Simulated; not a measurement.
All-electron atom: Re+ in [Xe] 4f14 5d5 6s1. Method: scalar-relativistic Kohn-Sham, BLYP, spin-polarised, spherical densities, point nucleus; open shells are filled with parallel spins first (spin-orbit coupling, left out, can overturn this in heavy ions); computed with a radial shooting solver on a logarithmic mesh with Libxc functionals.

Local quantities along the radius. ELF = 1/(1 + alpha^2) is the electron localisation function; alpha = (tau - tau_W)/tau_unif compares the Pauli kinetic energy density with that of the uniform gas (summed over spins). tau is taken from the large components.

| r (bohr) | ELF | alpha |
|---|---|---|
| 0.0007768 | 1.000 | 0.02222 |
| 0.001061 | 0.999 | 0.02336 |
| 0.00145 | 0.999 | 0.02535 |
| 0.001981 | 0.999 | 0.02869 |
| 0.002706 | 0.999 | 0.03425 |
| 0.003697 | 0.998 | 0.04379 |
| 0.00505 | 0.996 | 0.06117 |
| 0.0069 | 0.991 | 0.09566 |
| 0.009426 | 0.971 | 0.1719 |
| 0.01288 | 0.886 | 0.3579 |
| 0.01759 | 0.611 | 0.7983 |
| 0.02403 | 0.346 | 1.375 |
| 0.03283 | 0.421 | 1.173 |
| 0.0445 | 0.678 | 0.6888 |
| 0.06079 | 0.722 | 0.6206 |
| 0.08305 | 0.444 | 1.118 |
| 0.1135 | 0.400 | 1.224 |
| 0.155 | 0.698 | 0.6571 |
| 0.2118 | 0.571 | 0.8661 |
| 0.2893 | 0.279 | 1.607 |
| 0.3952 | 0.665 | 0.7105 |
| 0.54 | 0.644 | 0.7429 |
| 0.7377 | 0.352 | 1.357 |
| 1.008 | 0.492 | 1.016 |
| 1.377 | 0.612 | 0.7968 |
| 1.866 | 0.480 | 1.041 |
| 2.549 | 0.438 | 1.133 |
| 3.482 | 0.358 | 1.338 |
| 4.758 | 0.129 | 2.596 |
| 6.5 | 0.010 | 9.998 |
| 8.879 | 0.000 | 93.93 |

On this mesh the ELF has minima near r = 0.028, 0.097, 0.29, 0.74 bohr, which separate the shells, and maxima near 0.052 (0.74), 0.18 (0.71), 0.46 (0.71), 1.4 (0.61).

Cost: the run behind this needed 0.33 s of wall time on one thread of Arm Neoverse V2. The host was shared, so the time is rough.
